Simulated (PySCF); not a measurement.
# Checking a proposed structure

A compound C5H5F3 gives the data below (simulated from a calculation) and was assigned the structure `CC#CCC(F)(F)F`.

13C{1H} NMR (computed): δ 162.5 (C, ddd, J = 361.3, 347.0, 47.7 Hz), 134.3 (C, ddd, J = 296.2, 54.5, 19.1 Hz), 8.7 (CH, dt, J = 19.5, 2.4 Hz), 5.3 (CH2, 2C).

1H NMR (400 MHz, computed): δ 1.38 (m, 1H), 0.82 (m, 2H), 0.78 (m, 2H).

Computational details: coordinates at the PBE0-D3(BJ)/def2-SVP level, B3LYP/pcJ-1 coupling constants (spin–dipole term only in couplings to heteroatoms), GIAO PBE0/pcSseg-1 shieldings, in PySCF 2.14.0 with density-fitted response routines (gas phase, a single conformation, non-relativistic Hamiltonian, rapidly exchanging positions averaged).

References, each an isolated molecule treated in the same way: TMS for 1H and 13C.

Question: Compare with the shifts computed for the proposed structure, pairing carbons in order of shift.

Answer: Atoms are numbered as in `[CH3:1][C:2]#[C:3][CH2:4][C:5]([F:6])([F:7])[F:8]`. Each H is labelled by its parent atom.

```tsv
atom	computed for proposal	given list	difference
C5	129.6	162.5	-32.9
C2	86.8	134.3	-47.5
C3	73.9	8.7	+65.2
C4	28.3	5.3	+23.0
C1	4.6	5.3	-0.7
```

The rms difference is 40.3 ppm and the largest +65.2 ppm at C3 (alkyne carbon). The proposal also would give 5 carbon signals, not 4. The carbon types in order of shift don't match either: C, C, C, CH2, CH3 for the proposal against C, C, CH, CH2, CH2 in the data. The proposal doesn't fit.

Question: Which isomer fits?

Answer: SMILES FC(F)=C(F)C1CC1.

1. Carbon types of the structure: 2 × C, 1 × CH, 2 × CH2, which accounts for all hydrogens.
2. δC 162.5, 134.3: fully substituted alkene carbon; the olefinic region.
3. δC 8.7, 5.3: three-membered-ring carbon; carbons of three-membered rings are unusually shielded.
4. δH 1.38, 0.82, 0.78: hydrogen on a three-membered-ring carbon; cyclopropane-type protons are shielded by the ring.

This is the structure that produced the data.

C–F couplings over four or more bonds (about 3 Hz to the para carbon of a fluoroarene) are left out. Common functionals overestimate the size of one-bond C–F couplings by tens of Hz; these are unscaled. Multiplet labels drop couplings under 1 Hz and merge nearly equal ones. Couplings among chemically equivalent protons are left out too, so labels in AA′BB′ or AA′XX′ sets are apparent multiplicities. Unscaled 3J(H,H) at this level run about 10 % above measured values. Shifts are as computed. Against solution values, carbons near 30 ppm lie about +2 ppm off and those near 130 ppm about +5 ppm. Of 1211 compounds with measured shifts, 218 miss one by over three times the rms of a fit or turn the order of signals round; such compounds aren't used in these exercises. 3J across rotatable bonds or in flexible rings reflects this conformer alone.

Wall-clock times with 13 atoms in the input: PBE0/pcSseg-1 NMR shielding (2 runs), 18 to 21 s each; B3LYP/pcJ-1 indirect spin-spin coupling, 1.9 min. They ran on one thread (processor not recorded). This isn't a like-for-like benchmark.
